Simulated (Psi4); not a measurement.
Psi4 was given this input:
```
memory 2 GB

molecule {
1 1
O     2.44853496    0.16482147    0.03932141
Si    0.08969194    0.00476254    0.00098272
O    -1.42269128   -0.09053858   -0.02097034
H    -2.38590764   -0.18076186   -0.04555055
}

set {
  basis 3-21g
}

energy('cam-b3lyp')
print_variables()
```

Q: Predict the nuclear repulsion energy from CAM-B3LYP/3-21G (Psi4 1.11).

A: 81.1316 Eh

Q: Give the number of basis functions at the level CAM-B3LYP/3-21G.

A: 33
